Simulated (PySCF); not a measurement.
Isomers of C7H13P.

All values: PBE0/pcSseg-1 (PySCF) at GFN2-xTB geometries, gas phase, one conformer each.

Question: Rank by the lowest IAO charge on any atom, lowest value first.
A. `C=C[PH](C)(C=C)C=C`
B. `[CH3:1][CH:2]([CH3:3])[C:4]1=[CH:5][CH2:6][CH2:7][PH:8]1` with C1–C2–C4–C5 -2°, C4–C5–C6–C7 -19°, C5–C6–C7–P8 27°, C6–C7–P8–C4 -22°, C2–C4–P8–C7 -167°
C. `[CH:1]#[C:2][P@@:3](=[CH2:4])([CH3:5])[CH:6]([CH3:7])[CH3:8]` with C2–P3–C6–C7 69°
D. `[CH2:1]=[C:2]([CH3:3])[P:4]([CH3:5])[CH:6]1[CH2:7][CH2:8]1` with C1–C2–P4–C5 -26°, C2–P4–C6–C7 -101°

Answer: C (-0.903 e), A (-0.635 e), D (-0.609 e), B (-0.428 e).

Question: Rank by dipole moment, highest first.
A. `[CH3:1][C:2]1=[C:3]([CH3:4])[P:5]1[CH:6]([CH3:7])[CH3:8]` with C3–P5–C6–C7 102°
B. `[CH:1]#[C:2][P@@:3](=[CH2:4])([CH3:5])[CH:6]([CH3:7])[CH3:8]` with C2–P3–C6–C7 69°
C. `CC=C=PC(C)(C)C`
D. `[CH3:1][CH2:2][C:3]1=[CH:4][CH2:5][CH2:6][P:7]1[CH3:8]` with C1–C2–C3–C4 -114°, C3–C4–C5–C6 -14°, C4–C5–C6–P7 19°, C5–C6–P7–C8 81°, C2–C3–P7–C6 -169°
E. `C=C[PH](C)(C=C)C=C`
F. `[CH2:1]=[C:2]([CH3:3])[P:4]([CH3:5])[CH:6]1[CH2:7][CH2:8]1` with C1–C2–P4–C5 -26°, C2–P4–C6–C7 -101°

Answer: B (3.28 D), A (2.02 D), C (1.72 D), D (1.33 D), F (1.17 D), E (0.12 D).

Question: Rank by LUMO energy, highest first.
A. `P(C(C)(C)C)=C=CC`
B. `C(P(C)C(C)(C)C)#C`
C. `[CH2:1]=[CH:2][CH2:3][P:4]([CH:5]=[CH2:6])[CH2:7][CH3:8]` with C1–C2–C3–P4 116°, C2–C3–P4–C5 -169°, C3–P4–C5–C6 -123°, C3–P4–C7–C8 -170°
D. `[CH2:1]=[CH:2]/[CH:3]=[P:4]/[C:5]([CH3:6])([CH3:7])[CH3:8]` with C1–C2–C3–P4 180°
E. `[CH2:1]=[CH:2][P:3]([CH2:4][CH3:5])[C:6](=[CH2:7])[CH3:8]` with C1–C2–P3–C4 -143°, C2–P3–C4–C5 173°, C2–P3–C6–C7 126°
F. `[CH3:1][C:2]1=[C:3]([CH3:4])[P:5]1[CH:6]([CH3:7])[CH3:8]` with C3–P5–C6–C7 102°

Answer: F (0.45 eV), B (0.22 eV), E (-0.11 eV), C (-0.28 eV), A (-1.17 eV), D (-1.95 eV).

All values together:

```json
{"SMILES": "C=CP(CC)C(=C)C", "μ (D)": "1.42", "HOMO (eV)": "-6.37", "LUMO (eV)": "-0.11", "lowest IAO charge (e)": "-0.429 (C)", "highest IAO charge (e)": "+0.503 (P)", "lowest Hirshfeld charge (e)": "-0.122 (C)", "highest Hirshfeld charge (e)": "+0.155 (P)"}
{"SMILES": "CCC1=CCCP1C", "μ (D)": "1.33", "HOMO (eV)": "-6.30", "LUMO (eV)": "0.23", "lowest IAO charge (e)": "-0.607 (C)", "highest IAO charge (e)": "+0.467 (P)", "lowest Hirshfeld charge (e)": "-0.171 (C)", "highest Hirshfeld charge (e)": "+0.148 (P)"}
{"SMILES": "CP(C1CC1)C1CC1", "μ (D)": "1.23", "HOMO (eV)": "-6.67", "LUMO (eV)": "1.17", "lowest IAO charge (e)": "-0.610 (C)", "highest IAO charge (e)": "+0.509 (P)", "lowest Hirshfeld charge (e)": "-0.169 (C)", "highest Hirshfeld charge (e)": "+0.166 (P)"}
{"SMILES": "C=C[PH](C)(C=C)C=C", "μ (D)": "0.12", "HOMO (eV)": "-5.99", "LUMO (eV)": "-0.65", "lowest IAO charge (e)": "-0.635 (C)", "highest IAO charge (e)": "+1.138 (P)", "lowest Hirshfeld charge (e)": "-0.161 (C)", "highest Hirshfeld charge (e)": "+0.328 (P)"}
{"SMILES": "C=C(C)P(C)C1CC1", "μ (D)": "1.17", "HOMO (eV)": "-6.43", "LUMO (eV)": "0.21", "lowest IAO charge (e)": "-0.609 (C)", "highest IAO charge (e)": "+0.508 (P)", "lowest Hirshfeld charge (e)": "-0.166 (C)", "highest Hirshfeld charge (e)": "+0.160 (P)"}
{"SMILES": "C#CP(C)C(C)(C)C", "μ (D)": "1.36", "HOMO (eV)": "-6.61", "LUMO (eV)": "0.22", "lowest IAO charge (e)": "-0.602 (C)", "highest IAO charge (e)": "+0.532 (P)", "lowest Hirshfeld charge (e)": "-0.162 (C)", "highest Hirshfeld charge (e)": "+0.186 (P)"}
{"SMILES": "CC=C=PC(C)(C)C", "μ (D)": "1.72", "HOMO (eV)": "-6.73", "LUMO (eV)": "-1.17", "lowest IAO charge (e)": "-0.418 (C)", "highest IAO charge (e)": "+0.311 (P)", "lowest Hirshfeld charge (e)": "-0.126 (C)", "highest Hirshfeld charge (e)": "+0.084 (P)"}
{"SMILES": "CC(C)C1=CCCP1", "μ (D)": "1.31", "HOMO (eV)": "-6.59", "LUMO (eV)": "0.19", "lowest IAO charge (e)": "-0.428 (C)", "highest IAO charge (e)": "+0.314 (P)", "lowest Hirshfeld charge (e)": "-0.119 (C)", "highest Hirshfeld charge (e)": "+0.100 (P)"}
{"SMILES": "C=CCP(C=C)CC", "μ (D)": "1.06", "HOMO (eV)": "-6.71", "LUMO (eV)": "-0.28", "lowest IAO charge (e)": "-0.431 (C)", "highest IAO charge (e)": "+0.485 (P)", "lowest Hirshfeld charge (e)": "-0.123 (C)", "highest Hirshfeld charge (e)": "+0.154 (P)"}
{"SMILES": "CC1=C(C)P1C(C)C", "μ (D)": "2.02", "HOMO (eV)": "-6.03", "LUMO (eV)": "0.45", "lowest IAO charge (e)": "-0.431 (C)", "highest IAO charge (e)": "+0.356 (P)", "lowest Hirshfeld charge (e)": "-0.128 (C)", "highest Hirshfeld charge (e)": "+0.077 (P)"}
{"SMILES": "C#C[P@@](=C)(C)C(C)C", "μ (D)": "3.28", "HOMO (eV)": "-5.24", "LUMO (eV)": "-0.10", "lowest IAO charge (e)": "-0.903 (C)", "highest IAO charge (e)": "+1.196 (P)", "lowest Hirshfeld charge (e)": "-0.324 (C)", "highest Hirshfeld charge (e)": "+0.384 (P)"}
{"SMILES": "C=C/C=P/C(C)(C)C", "μ (D)": "1.30", "HOMO (eV)": "-6.45", "LUMO (eV)": "-1.95", "lowest IAO charge (e)": "-0.417 (C)", "highest IAO charge (e)": "+0.316 (P)", "lowest Hirshfeld charge (e)": "-0.125 (C)", "highest Hirshfeld charge (e)": "+0.106 (P)"}
```

Conformers: `[CH2:1]=[CH:2][P:3]([CH2:4][CH3:5])[C:6](=[CH2:7])[CH3:8]` with C1–C2–P3–C4 -143°, C2–P3–C4–C5 173°, C2–P3–C6–C7 126°; `[CH3:1][CH2:2][C:3]1=[CH:4][CH2:5][CH2:6][P:7]1[CH3:8]` with C1–C2–C3–C4 -114°, C3–C4–C5–C6 -14°, C4–C5–C6–P7 19°, C5–C6–P7–C8 81°, C2–C3–P7–C6 -169°; `[CH3:1][P:2]([CH:3]1[CH2:4][CH2:5]1)[CH:6]1[CH2:7][CH2:8]1` with C1–P2–C3–C4 167°, C1–P2–C6–C7 -97°; `[CH2:1]=[C:2]([CH3:3])[P:4]([CH3:5])[CH:6]1[CH2:7][CH2:8]1` with C1–C2–P4–C5 -26°, C2–P4–C6–C7 -101°; `[CH3:1][CH:2]([CH3:3])[C:4]1=[CH:5][CH2:6][CH2:7][PH:8]1` with C1–C2–C4–C5 -2°, C4–C5–C6–C7 -19°, C5–C6–C7–P8 27°, C6–C7–P8–C4 -22°, C2–C4–P8–C7 -167°; `[CH2:1]=[CH:2][CH2:3][P:4]([CH:5]=[CH2:6])[CH2:7][CH3:8]` with C1–C2–C3–P4 116°, C2–C3–P4–C5 -169°, C3–P4–C5–C6 -123°, C3–P4–C7–C8 -170°; `[CH3:1][C:2]1=[C:3]([CH3:4])[P:5]1[CH:6]([CH3:7])[CH3:8]` with C3–P5–C6–C7 102°; `[CH:1]#[C:2][P@@:3](=[CH2:4])([CH3:5])[CH:6]([CH3:7])[CH3:8]` with C2–P3–C6–C7 69°; `[CH2:1]=[CH:2]/[CH:3]=[P:4]/[C:5]([CH3:6])([CH3:7])[CH3:8]` with C1–C2–C3–P4 180°.

Run times: 12 timed runs behind this (PBE0/pcSseg-1 NMR shielding; inputs of 21 atoms) took 34 s to 2.5 min of wall time each (median 42 s), on one thread of various Arm Neoverse and Intel Xeon processors (where recorded). Some hosts were shared, so the times are rough.
